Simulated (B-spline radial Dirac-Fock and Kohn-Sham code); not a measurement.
Lr¹⁷⁺: L3-M23M23 lines in intermediate coupling

System: the Lr¹⁷⁺ ion, configuration [Xe] 4f14 5d10 5f6 6s2.

Calculated with a radial atomic solver, using relaxed Dirac-Fock hole states (ΔSCF) with Breit and QED corrections and a finite nucleus. The two-hole levels come from diagonalising the Coulomb interaction among the jj configurations; intensities are independent-particle Coulomb rates. Kinetic energies are from the vacuum level. Correlation energy is missing from these numbers. Open outer shells are spectators and are not coupled to the holes.

| kinetic energy (eV) | J | leading jj holes (weight) | leading LS term (weight) | intensity (%) |
| --- | --- | --- | --- | --- |
| 6869.4 | 0 | M2M2 (1.00) | ³P0 (0.66) | 0.1 |
| 8500.4 | 2 | M2M3 (1.00) | ¹D2 (0.67) | 34.4 |
| 8514.2 | 1 | M2M3 (1.00) | ³P1 (1.00) | 15.0 |
| 10100.1 | 0 | M3M3 (1.00) | ¹S0 (0.66) | 12.0 |
| 10128.4 | 2 | M3M3 (1.00) | ³P2 (0.67) | 38.5 |

The strongest line, by its leading LS label ³P2, lies at 10128.4 eV. The mean weight of the leading component is 1.00 in jj and 0.73 in LS coupling, so jj labels describe these levels better.
